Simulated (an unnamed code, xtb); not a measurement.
Final energies of C3H9SSi (drawn as C[Si](C)(C)[S]), multiplicity 2 in kcal/mol relative to the start "torsions set: C1-Si2-C3-H9 = 0 deg, C1-Si2-C4-H12 = 0 deg", each level at its own relaxed geometry (xtb for GFN2-xTB, else the unnamed code in def2-TZVP; the unnamed code runs unrestricted). A star marks a level that ends at another structure (bonds, symmetry or shape) than PBE0. A few starts can't show that the lowest structure is among them.

GFN2-xTB has no spin polarisation.

The structure taken as zero, at PBE0/def2-TZVP:

```xyz
14

C     -0.5456     1.6280    -0.4915
Si     0.1308     0.1249     0.3939
C      1.6184    -0.5460    -0.5212
C     -1.1919    -1.1944     0.5770
S      0.6552     0.6188     2.4133
H     -0.8318     1.3725    -1.5164
H     -1.4240     2.0213     0.0244
H      0.2007     2.4246    -0.5408
H      2.4179     0.1971    -0.5710
H      2.0143    -1.4335    -0.0229
H      1.3476    -0.8165    -1.5464
H     -1.5223    -1.5055    -0.4192
H     -2.0598    -0.8177     1.1215
H     -0.8096    -2.0735     1.0992
```
Charge 0, spin multiplicity 2.

Some of these ends are very flat (a mode under 20 cm⁻¹), so their symmetry is not resolved and earns no star.

```csv
start,ends at PBE0 as,GFN2-xTB,PBE,PBE0
flat 2D drawing taken as the geometry,complex of C2H6SSi + CH3 (closest contact H···H 2.7 Å) (Cs),0.0*,37.4,(withheld)
"torsions set: C1-Si2-C3-H9 = 0 deg, C1-Si2-C4-H12 = 0 deg",same bonds (Cs),0.0,0.0,0.0
```

Problem. Estimate the withheld PBE0 energies.

Solution. 
- flat 2D drawing taken as the geometry, PBE0: 39.7

* flat 2D drawing taken as the geometry, GFN2-xTB: same bonds (C3v); the bonds of the zero, against which: nearly the same geometry.

flat 2D drawing taken as the geometry at PBE0: The run left the plane of its flat start without a push: numerical noise or an electronic solution of lower symmetry broke it.
flat 2D drawing taken as the geometry at PBE0: Which piece holds the spin is not read from the run.
flat 2D drawing taken as the geometry at PBE0: Distances between the pieces and their soft modes are only loosely converged.
torsions set: C1-Si2-C3-H9 = 0 deg, C1-Si2-C4-H12 = 0 deg at PBE0: On the way the run lingered on a plateau 3.05 kcal/mol above its end.
